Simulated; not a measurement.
Input:

Input:
```yaml
crystal:
  periodic: [false, false, false]
  atoms:
    - {symbol: Y, position_ang: [0.49225411, -0.23530541, -0.28512371]}
    - {symbol: Cl, position_ang: [-0.65135885, 1.69621407, -0.99974866]}
    - {symbol: Cl, position_ang: [-0.47792998, -1.15639578, 1.65385600]}
basis:
  gaussian:
    orbitals: STO-3G
total_charge: 1
magnetization: {spin_polarized: false}
correlation: {method: ccsd_t, electrons: outside_noble_gas}
```

### Question
Predict the final energy.

### Answer
-4206.73997 Eh (CCSD(T)/STO-3G). The basis has 45 functions.

The spin state was set by rule; other spins were not relaxed.
